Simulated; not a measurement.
# One reagent, a row of partners

Four-centre ligand exchange: BH₃S ([BH2][SH]) meets different reagents, and the same bond of it breaks. Each row is one chosen step, not always the lowest open to these reactants.

Gas-phase electronic energies, without zero-point energy, by CCSD(T) at an estimated basis limit (MP2 extrapolated from triple and quadruple zeta, plus CCSD(T) − MP2 in triple zeta); the program, def2-TZVPP and QZVPP, frozen cores, on PBE0-D4/def2-TZVP structures. Extrapolation: Hartree–Fock as exp(−7.88 √X), correlation as X^−2.97. All energies, in kcal/mol, count from the separated reactants, without counterpoise correction; the start and end structures are the complexes reached by relaxing down from the saddle, and deeper ones may exist. Brackets give SMILES, or, where every atom is bracketed, only which atoms are joined. Steps whose reference was doubtful or whose search ended elsewhere are left out.

| reactants | products | broken | formed | start structure | saddle | end structure |
| --- | --- | --- | --- | --- | --- | --- |
| CH₅N ([CH3][NH2]) + BH₃S ([BH2][SH]) | CH₆BN ([BH2][NH][CH3]) + H₂S | B–S, H–N | B–N, H–S | -26.12 | 8.27 | -15.96 |
| BH₃S ([BH2][SH]) + CH₄O ([CH3][OH]) | CH₅BO ([BH2][O][CH3]) + H₂S | B–S, H–O | B–O, H–S | -10.46 | ? | -13.89 |
| BH₃S ([BH2][SH]) + H₂O | BH₃O ([BH2][OH]) + H₂S | B–S, H–O | B–O, H–S | -5.27 | 11.42 | -11.40 |
| BH₃S ([BH2][SH]) + HBr | BH₂Br ([BH2][Br]) + H₂S, still joined by a dative B–S bond | Br–H, B–S | B–Br, H–S | -1.93 | 12.43 | -8.11 |
| BH₃S ([BH2][SH]) + H₂ | BH₃ + H₂S, still joined by a dative B–S bond | B–S, H–H | B–H, H–S | -0.38 | 24.62 | 5.92 |
| BH₃S ([BH2][SH]) + CH₄ | CH₅B ([BH2][CH3]) + H₂S, still joined by a dative B–S bond | B–S, C–H | B–C, H–S | -0.93 | 39.69 | 15.12 |

(1) What is the height of the saddle for BH₃S ([BH2][SH]) + CH₄O ([CH3][OH])? (An estimate is asked for; the value comes from the calculation.)

The T1 diagnostic stays at or below 0.015. The filled d shells of Br are correlated in sets not built for that, so values that involve them are less sure.

For scale, one of the runs: CCSD(T)/def2-TZVPP, 247 basis functions (an equivalent command: `dft run in.yaml --threads 4`). Hardware: 4 CPU threads, shared host. Wall time 93 s; peak host memory 5.1 GiB.

Answers

(1) Computed: 7.80 kcal/mol relative to the separated reactants, the lowest of the series; above its start structure the barrier is 7.80 − (-10.46) ≈ 18.26 kcal/mol.
